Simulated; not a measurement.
An input meant for the cluster Sn₂H₂ (charge 0, singlet; atoms displaced at random, 0.08 Å in each coordinate).

```yaml
crystal:
  periodic: [false, false, false]
  atoms:
    - {symbol: Sn, position_ang: [-0.156539, -0.997479, -0.089022]}
    - {symbol: Sn, position_ang: [-0.128421, 0.847376, 0.052150]}
    - {symbol: H, position_ang: [-0.246941, 0.940521, 1.200717]}
    - {symbol: H, position_ang: [0.402268, -0.784683, -1.160586]}
basis:
  gaussian: {orbitals: def2-mTZVPP, final_grid: {core_spheres: 8, valence_spheres: 7, degree: 23}}
hamiltonian: {xc: {name: r2SCANh}}
scf: {omitted_lower_state_checks: [starts]}
```

```sh
$ dft run in.yaml --threads 4 --pin off --events-out ev --progress --plain --max-ram 3916MiB
```

Output, abridged:

```
Functional definition: r2SCANh
870 factors; their error is unknown
mean field evaluation 1: about -11676.8105 eV, gradient 1.9e1 eV
mean field evaluation 2: about -11677.0615 eV, gradient 1.8e1 eV
mean field evaluation 4: about -11678.0483 eV, gradient 3.3e0 eV
mean field evaluation 8: about -11678.1554 eV, gradient 3.6e-2 eV
mean field -11678.15539444 eV, -429.1642950075 hartree, gradient 4.0e-5 eV, S^2 0.000000; 0 other end points of the search recorded, 0 dependent functions left out
reference -11678.15540557 eV, -429.1642954168 hartree; 23, 23 occupied and 59, 59 virtual orbitals, 870 factors
Total energy: -11678.15540557 eV, -429.1642954168 hartree
Checks for a lower state left out: starts
```

In this input the geometry is squeezed to about two thirds of its size. The calculation finished and met its thresholds. The result belongs to that input, not to the species as meant.

In the def2 sets Sn takes a core potential; there is no spin–orbit coupling. The restricted singlet is unstable towards broken spin symmetry in Hartree–Fock (as tested in another run); at RKS r2SCANh/def2-mTZVPP this wasn't settled.

Timing: the run behind this (4 atoms in its input) took 0.85 s of wall time on 4 threads of Arm Neoverse V2. The host was shared, so the time is rough. The program was a development build.
